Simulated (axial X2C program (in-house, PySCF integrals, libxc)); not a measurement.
# Curves of IRgI from open-shell CI on d9 s0 p(π)0

Calculated with an in-house all-electron X2C program for linear molecules (integrals from PySCF): two-component X2C with atomic mean-field Coulomb and Gaunt terms, basis I dyall-v3z, Rg dyall-v3z (cores contracted in-house). Orbitals come from Hartree–Fock averaged over the configuration Rg d9 s0 p(π)0; CI then distributes these electrons over the d, s, p(π) shells of Rg.

Scan along the symmetric stretch (R is each bond); masses I 126.904 u, Rg 282 u (mass number), I 126.904 u. Energies in cm⁻¹ from the lowest point; levels are followed by energy order within each Ω. Lowest level at 2.596 Å: 100% d9.

```tsv
R (Å)	(1)Ω=3/2	(1)Ω=5/2	(1)Ω=1/2	(2)Ω=1/2	(2)Ω=3/2
2.414	3595	7299	9232	24948	25864
2.505	499	2547	5707	21140	21659
2.596	0	907	4740	20375	20489
2.700	1556	1618	5794	21871	21600
2.804	4565	4110	8359	24898	24350
2.921	8945	8157	12308	29307	28550
3.063	14876	13896	17785	35245	34335
```

Task: Fit the curves (1)Ω=3/2, (1)Ω=5/2, (1)Ω=1/2, (2)Ω=1/2, (2)Ω=3/2 near their minima.

Result: From the open-shell CI curves, Te from the lowest:

```csv
level,Te (cm⁻¹),Re (Å),ωe (cm⁻¹)
(1)Ω=3/2,0,2.571,176.5
(1)Ω=5/2,931,2.615,177.3
(1)Ω=1/2,4809,2.594,169.4
(2)Ω=1/2,20411,2.580,183.6
(2)Ω=3/2,20558,2.597,179.3
```

Without dynamic correlation distances can be off by several hundredths of an Å (long for ionic bonds, short for multiple bonds) and the wavenumbers are rough.

Dynamic correlation is missing, so gaps between terms are too wide and other configurations may lie lower; the lowest level listed is that of this model, not necessarily the ground state. For d shells the ligand-field splittings (σ, π, δ) and their order can be off by a thousand cm⁻¹ or more. At most 4 roots were kept for each Ω > 0 (twice that for Ω = 0) within 3.2 eV of the lowest, so higher up levels can be missing between those listed; levels with Ω > 0 are doubly degenerate and listed once, Ω = 0 levels singly. The open spinors mix strongly with ligand orbitals, which this small active space describes poorly. Some active spinors are only partly of the character that their shell is named for, so the shell names and counts are nominal. States that fill the shells left empty in the average are placed too high. The molecule was held linear; bending was not examined.

Run times: 9 timed runs behind this (inputs of 3 atoms) took 20 s to 6.5 min of wall time each (median 35 s), on one thread of Arm Neoverse N1. The hosts were shared, so the times are rough.
